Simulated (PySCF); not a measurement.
The multiplicity was assumed; other spin states weren't computed. def2 core potentials replace the inner electrons of Mo. The geometry has D3 symmetry (within 0.05 Å) and had no frequency check at the DFT level, so a distortion to lower symmetry isn't ruled out.

B3LYP has the VWN-RPA correlation part, as in Gaussian. Excitations are Tamm–Dancoff values on a coarser integration grid.

Z-matrix (Å, degrees):
```
Mo
N 1 1.9632
H 2 1.0261 1 127.25
H 2 1.0273 3 109.96 1 -173.49
N 1 1.9632 2 116.27 3 118.13
H 5 1.0261 1 127.24 2 -99.26
H 5 1.0273 6 109.96 1 -173.50
N 1 1.9632 2 116.28 3 -99.28
H 8 1.0261 1 127.25 2 118.14
H 8 1.0272 9 109.96 1 -173.48
Mo 1 2.2077 2 101.27 3 9.43
N 11 1.9632 1 101.27 2 22.30
H 12 1.0261 11 127.24 1 9.44
H 12 1.0273 13 109.96 3 136.07
N 11 1.9632 12 116.27 13 -99.26
H 15 1.0261 11 127.24 12 118.13
H 15 1.0272 16 109.96 6 136.09
N 11 1.9632 12 116.28 13 118.15
H 18 1.0261 11 127.25 12 -99.27
H 18 1.0273 19 109.96 9 136.10
```
Charge 0, multiplicity 1.

Task: What is the computed HOMO, dipole moment, S1 excitation (TDA), LUMO, total energy and HOMO–LUMO gap (B3LYP-D3(BJ)/def2-SVPD // PBE-D3(BJ)/def2-SVP (PySCF))?

Result: 
```yaml
HOMO: -6.06 eV
dipole_moment: 0.00 D
S1 excitation (TDA): 3.55 eV
LUMO: -0.87 eV
total_energy: -12848.92 eV
HOMO–LUMO gap: 5.19 eV
```
